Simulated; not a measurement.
Results of a calculation; reference values are marked as such.
Lv5+, configuration [Rn] 5f14 6d(3/2: 4, 5/2: 5) 7s2 (not the ground configuration). Code: a radial shooting solver on a logarithmic mesh with Libxc functionals. Model: Dirac Kohn-Sham, BLYP, spin-unpolarised, spherical densities, finite nucleus; Fermi nuclear charge, rms radius 6.12 fm (estimated from 0.836 A^(1/3) + 0.57 fm).

Radial electron density D(r) = 4 pi r^2 rho(r):

```
   r/bohr * D(r) (the largest magnitude, 243, reaches the edge; | marks zero)
  0.00194 |                                   *
 0.002259 |                                      *
 0.002629 |                                          *
 0.003037 |                                            *
 0.003535 |                                               *
 0.004115 |                                                *
 0.004791 |                                                 *
 0.005533 |                                                 *
 0.006441 |                                                *
 0.007499 |                                              *
  0.00873 |                                            *
  0.01016 |                                         *
  0.01174 |                                        *
  0.01366 |                                        *
  0.01591 |                                          *
  0.01852 |                                             *
  0.02156 |                                                 *
   0.0249 |                                                   *
  0.02898 |                                                     *
  0.03374 |                                                   *
  0.03928 |                                                *
  0.04573 |                                             *
  0.05281 |                                            *
  0.06148 |                                               *
  0.07157 |                                                   *
  0.08332 |                                                      *
    0.097 |                                                    *
    0.112 |                                             *
   0.1304 |                                       *
   0.1518 |                                      *
   0.1767 |                                         *
   0.2058 |                                          *
   0.2376 |                                      *
   0.2766 |                            *
   0.3221 |                    *
   0.3749 |                 *
   0.4365 |                  *
   0.5041 |                 *
   0.5868 |               *
   0.6832 |           *
   0.7953 |        *
   0.9185 |      *
    1.069 |    *
    1.245 |   *
    1.449 |  *
    1.687 | *
    1.948 |*
    2.268 *
     2.64 *
    3.074 *
    3.579 *
    4.133 *
    4.811 *
```

D(r) has 5 maxima, at r = 0.00499, 0.0288, 0.0840, 0.199, 0.458 bohr, and minima at 0.0127, 0.0507, 0.145, 0.387 bohr, inside which lie 2.32, 10.46, 30.20, 63.67 electrons.

Timing: the calculation behind this needed 0.19 s of wall time on one thread (processor not recorded).
